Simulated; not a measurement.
Program: an electronic-structure code.

Input file:

```yaml
crystal:
  periodic: [false, false, false]
  atoms:
    - { symbol: "N", position_ang: [-1.765646, 1.190544, 0.277169] }
    - { symbol: C, position_ang: [-0.628415, 1.260332, -0.276008] }
    - { symbol: O, position_ang: [-0.099714, 2.459504, -0.560021] }
    - { symbol: Sn, position_ang: [0.702115, -0.384604, -0.86785] }
    - { symbol: Al, position_ang: [0.853363, -2.031115, 1.215693] }
    - { symbol: H, position_ang: [-2.06213, 0.230643, 0.450036] }
    - { symbol: H, position_ang: [-0.75531, 3.117377, -0.264255] }
    - { symbol: H, position_ang: [-0.092414, -1.128537, -2.200437] }
    - { symbol: H, position_ang: [2.175341, 0.269723, -1.448068] }
    - { symbol: H, position_ang: [2.206674, -2.760799, 1.625006] }
    - { symbol: H, position_ang: [-0.468463, -2.280169, 2.069435] }
basis:
  gaussian: { orbitals: def2-SVP }
hamiltonian:
  xc: pbe0
neb:
  order_check: false
  images: 5
  f_tol: 0.05
  max_iterations: 8
  final_atoms:
    - { symbol: H, position_ang: [2.04657499, -3.02890671, 1.43721032] }
    - { symbol: H, position_ang: [-0.47439173, -2.17833917, 2.14408728] }
    - { symbol: H, position_ang: [2.21244773, 0.28207845, -1.34563315] }
    - { symbol: H, position_ang: [-0.02596175, -1.05947801, -2.2500522] }
    - { symbol: H, position_ang: [-0.85581289, 3.11232023, -0.49394208] }
    - { symbol: H, position_ang: [-1.85532649, 0.30829887, 0.80673789] }
    - { symbol: Al, position_ang: [0.78776618, -2.09247513, 1.17431149] }
    - { symbol: Sn, position_ang: [0.7061683, -0.37194408, -0.85375721] }
    - { symbol: O, position_ang: [-0.21105069, 2.44584639, -0.79298417] }
    - { symbol: C, position_ang: [-0.6141056, 1.28028684, -0.26583675] }
    - { symbol: "N", position_ang: [-1.65090704, 1.24521132, 0.46055859] }
  initial_path: idpp
```

Launched with:

```bash
$ dft run input.yaml --threads 2 --pin off --max-ram 3072MiB --backend cpu --events-out ev --progress --plain --runs-dir out
```

Question: What does the program answer?

Answer: The input was rejected before any iteration.

```
Error: 10 input errors — fix all and re-run
  1. invalid value for `neb.final_atoms`: atom 0 is H but atom 0 of crystal.atoms is N — the final endpoint must list the same atoms in the same order
  2. invalid value for `neb.final_atoms`: atom 1 is H but atom 1 of crystal.atoms is C — the final endpoint must list the same atoms in the same order
  3. invalid value for `neb.final_atoms`: atom 2 is H but atom 2 of crystal.atoms is O — the final endpoint must list the same atoms in the same order
  4. invalid value for `neb.final_atoms`: atom 3 is H but atom 3 of crystal.atoms is Sn — the final endpoint must list the same atoms in the same order
  5. invalid value for `neb.final_atoms`: atom 4 is H but atom 4 of crystal.atoms is Al — the final endpoint must list the same atoms in the same order
  6. invalid value for `neb.final_atoms`: atom 6 is Al but atom 6 of crystal.atoms is H — the final endpoint must list the same atoms in the same order
  7. invalid value for `neb.final_atoms`: atom 7 is Sn but atom 7 of crystal.atoms is H — the final endpoint must list the same atoms in the same order
  8. invalid value for `neb.final_atoms`: atom 8 is O but atom 8 of crystal.atoms is H — the final endpoint must list the same atoms in the same order
  9. invalid value for `neb.final_atoms`: atom 9 is C but atom 9 of crystal.atoms is H — the final endpoint must list the same atoms in the same order
 10. invalid value for `neb.final_atoms`: atom 10 is N but atom 10 of crystal.atoms is H — the final endpoint must list the same atoms in the same order
```

The PBE0/def2-SVP path search behind this (11 atoms in its input) lasted 0.02 s of wall time on 2 threads of AMD EPYC 9R45 (Zen 5). The host was shared, and the program was a development build.
